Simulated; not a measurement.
Conformer energy: PBE against PBE0 for 6 period-4 main-group species (kcal/mol; each level at its own relaxed geometries; where no basis is named, def2-TZVP; DFT functionals carry a dispersion term only where D3 is named).

```json
[
 {"species": "C2H10Ge2 (SMILES [CH3][GeH2][CH2][GeH3]), singlet", "quantity": "[CH3][GeH2][CH2][GeH3] (C1) above [CH3][GeH2][CH2][GeH3] (Cs) [another conformation, C–Ge–C–Ge torsions 66° against 180°]", "PBE": "0.1"},
 {"species": "Ge2H10Si2 (SMILES [GeH3][SiH2][SiH2][GeH3]), singlet", "quantity": "[GeH3][SiH2][SiH2][GeH3] (C2) above [GeH3][SiH2][SiH2][GeH3] (C2h) [another conformation, Ge–Si–Si–Ge torsions 62° against 180°]", "PBE": "0.2"},
 {"species": "Ge2H6O2 (SMILES [OH][GeH]([OH])[GeH3]), singlet", "quantity": "[OH][GeH]([OH])[GeH3] (C1) above [OH][GeH]([OH])[GeH3] (C1) [another conformation, Ge–Ge–O–H torsions 127/162° against 54/177°]", "PBE": "1.3"},
 {"species": "C3H10Ge (SMILES C[CH2][GeH2][CH3]), singlet", "quantity": "C[CH2][GeH2][CH3] (C1) above C[CH2][GeH2][CH3] (Cs) [another conformation, C–C–Ge–C torsions 62° against 180°]", "PBE": "0.1"},
 {"species": "GeF2(OH)2, singlet", "quantity": "[OH][Ge]([OH])([F])[F] (C1) above [OH][Ge]([OH])([F])[F] (C2) [another conformation, H–O–Ge–O torsions 27/162° against 152°]", "PBE": "0.3"},
 {"species": "Ga2H4O2 (SMILES [OH][GaH][O][GaH2]), singlet", "quantity": "[OH][GaH][O][GaH2] (Cs) above [OH][GaH][O][GaH2] (Cs) [another conformation, H–O–Ga–O torsions 180° against 0°]", "PBE": "1.5"}
]
```

Question: In which direction, and by how much, should these PBE values differ from PBE0?

Answer: Over these rows PBE lies above PBE0 in 2 and below it in 0. Mean signed difference +0.06 kcal/mol (median +0.03), mean absolute 0.06 kcal/mol. Range: +0.0 (C2H10Ge2 (SMILES [CH3][GeH2][CH2][GeH3]), singlet) to +0.2 (Ge2H6O2 (SMILES [OH][GeH]([OH])[GeH3]), singlet); nearest: C2H10Ge2 (SMILES [CH3][GeH2][CH2][GeH3]), singlet; Ge2H10Si2 (SMILES [GeH3][SiH2][SiH2][GeH3]), singlet; C3H10Ge (SMILES C[CH2][GeH2][CH3]), singlet; Ga2H4O2 (SMILES [OH][GaH][O][GaH2]), singlet.

| species | quantity | PBE | PBE0 | PBE − PBE0 |
|---|---|---|---|---|
| C2H10Ge2 (SMILES [CH3][GeH2][CH2][GeH3]), singlet | [CH3][GeH2][CH2][GeH3] (C1) above [CH3][GeH2][CH2][GeH3] (Cs) [another conformation, C–Ge–C–Ge torsions 66° against 180°] | 0.1 | 0.1 | 0.0 |
| Ge2H10Si2 (SMILES [GeH3][SiH2][SiH2][GeH3]), singlet | [GeH3][SiH2][SiH2][GeH3] (C2) above [GeH3][SiH2][SiH2][GeH3] (C2h) [another conformation, Ge–Si–Si–Ge torsions 62° against 180°] | 0.2 | 0.2 | 0.0 |
| C3H10Ge (SMILES C[CH2][GeH2][CH3]), singlet | C[CH2][GeH2][CH3] (C1) above C[CH2][GeH2][CH3] (Cs) [another conformation, C–C–Ge–C torsions 62° against 180°] | 0.1 | 0.1 | 0.0 |
| Ga2H4O2 (SMILES [OH][GaH][O][GaH2]), singlet | [OH][GaH][O][GaH2] (Cs) above [OH][GaH][O][GaH2] (Cs) [another conformation, H–O–Ga–O torsions 180° against 0°] | 1.5 | 1.5 | 0.0 |
| GeF2(OH)2, singlet | [OH][Ge]([OH])([F])[F] (C1) above [OH][Ge]([OH])([F])[F] (C2) [another conformation, H–O–Ge–O torsions 27/162° against 152°] | 0.3 | 0.2 | +0.1 |
| Ge2H6O2 (SMILES [OH][GeH]([OH])[GeH3]), singlet | [OH][GeH]([OH])[GeH3] (C1) above [OH][GeH]([OH])[GeH3] (C1) [another conformation, Ge–Ge–O–H torsions 127/162° against 54/177°] | 1.3 | 1.2 | +0.2 |

Energies are electronic, between relaxed structures, without zero-point terms. PBE0 is itself an approximate functional, so these are differences between two approximations. How the rows were picked: each rests on the lowest structure that PBE0 found for a species, and only if it has the bonds drawn (isomer and cluster sets apart). 21 such values of this class stand on points that pass the checks (modes over 15 cm⁻¹, clear bonding, no singlet with degenerate open orbitals and, where defined, T1 under 0.022 for singlets or 0.03 for open shells and <S²> within 0.1 of the pure value); species with a large T1 in CCSD(T) are not taken. For 19 of them PBE reaches like points (same bonds, angles within 12°, torsions within 30°, angle sums at three-coordinate atoms within 8°) that pass too; the other 2 are left out, so the spread may be understated. These 6, one a species, are a random draw from those not tabulated elsewhere. Differences are taken before rounding.
